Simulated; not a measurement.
Isolated molecules relaxed with PBE0-D4/def2-TZVP; ΔE leaves out vibrations. CCSD(T)/CBS is the MP2 limit (def2-TZVPP, def2-QZVPP) plus CCSD(T) − MP2 in def2-TZVPP, frozen cores. This one scheme is used for every species. Functionals use def2-TZVPP. Triplets are unrestricted, without spin–orbit coupling. For Se outer-core shells are correlated without core-valence functions, which leaves a few kJ/mol of doubt a bond. Scalar relativity is left out up to krypton. One conformer a species, not always the lowest.

Reaction (formal loss of a carbene): `[SiH3]CC=[Se]` → `[SiH3]C=[Se]` + `[CH2]` (triplet)

Question: Is it downhill or uphill in electronic energy at CCSD(T)/CBS, and by how much? (Best estimate.)

Answer: Computed: Uphill: ΔE = +459.6 kJ/mol.

Question: What do these levels give: r2SCAN-D4, PBE0-D4, ωB97X-V, PBE0, HF/def2-TZVPP, CCSD/def2-TZVPP? (An estimate is asked.)

Answer: the program gave: r2SCAN-D4 445.8, PBE0-D4 464.4, ωB97X-V 472.4, PBE0 457.8, HF/def2-TZVPP 311.7, CCSD/def2-TZVPP 435.8 kJ/mol.

Largest T1 diagnostic among the species: 0.016.

The D4 term adds +12.2 kJ/mol with B3LYP and +6.6 kJ/mol with PBE0; it sums over pairs of atoms, weighted by their polarisabilities, and B3LYP, whose exchange is more repulsive, gets the larger term. In def2-TZVPP, CCSD(T) changes the Hartree–Fock value by +136.1 kJ/mol (the triples alone add +12.0 kJ/mol) and MP2 changes it by +153.4 kJ/mol.

B3LYP here is the variant with VWN-RPA as its local correlation; programs differ in this.

Wall times of runs on species here (3 to 10 atoms): PBE0-D4/def2-TZVPP single point (3 runs), 0.5 to 4.5 s each on 2 to 4 threads; CCSD(T)/def2-QZVPP single point, 5.5 s on 2 threads; MP2/def2-QZVPP single point (2 runs), 22 to 26 s each on 2 to 4 threads; CCSD(T)/def2-TZVPP single point (3 runs), 1 s to 1.8 min each on 2 to 4 threads. They ran on various AMD EPYC, Arm Neoverse and Intel Xeon processors. The hosts were shared, and the program was a development build.
